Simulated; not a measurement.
Reactions of `[CH3][Zn][CH2]S`.

Program: an electronic-structure code. Geometries: PBE0-D4/def2-TZVP. ΔE: electronic, gas phase. CCSD(T)/CBS adds triple-zeta CCSD(T) − MP2 to the extrapolated MP2 energy (def2 sets, frozen cores). This one scheme is used for every species. Functionals use def2-TZVPP. Triplets are unrestricted, without spin–orbit coupling. Scalar relativity is left out up to krypton. One conformer a species, not always the lowest.

```
                                                                  reaction  CCSD(T)/CBS(def2) (eV)
                         `[CH3][Zn][CH2]S` + H–F → `[CH3][Zn][CH2]F` + H₂S                    0.67
                                        `[CH3][Zn][CH2]S` → `CS[CH2][ZnH]`                    0.36
                     `[CH3][Zn][CH2]S` → `[CH2]` (triplet) + `S[CH2][ZnH]`                       ?
                              `[CH3][Zn][CH2]S` + H₂ → `S[CH2][ZnH]` + CH₄                   -0.36
`[CH3][Zn][CH2]S` + `[SiH3]N[SiH3]` → `[CH3][Zn][N]([SiH3])[SiH3]` + CH₃SH                   -0.74
                             `[CH3][Zn][CH2]S` + H₂ → `[CH3][ZnH]` + CH₃SH                   -0.33
                        `[CH3][Zn][CH2]S` + NH₃ → `[CH3][Zn][NH2]` + CH₃SH                       ?
```

Question: Fill in the missing values. (An estimate is asked.)

Answer: Computed: `[CH3][Zn][CH2]S` → `[CH2]` (triplet) + `S[CH2][ZnH]`: +4.85 eV; `[CH3][Zn][CH2]S` + NH₃ → `[CH3][Zn][NH2]` + CH₃SH: -0.36 eV.

Largest T1 diagnostic: 0.014, for `S[CH2][ZnH]`.

Wall times of runs on species here (2 to 14 atoms): CCSD(T)/def2-TZVPP single point (8 runs), 0.1 to 13 s each on 2 to 4 threads, plus one NVIDIA H100 GPU for one of the runs; PBE0-D4/def2-TZVP vibrational analysis (13 runs), 0.15 s to 2.8 min each on 2 to 4 threads, plus one NVIDIA H100 GPU for one of the runs. They ran on various AMD EPYC, Arm Neoverse and Intel Xeon processors (where recorded). Some hosts and some GPUs were shared, so the times are rough. The program was a development build.
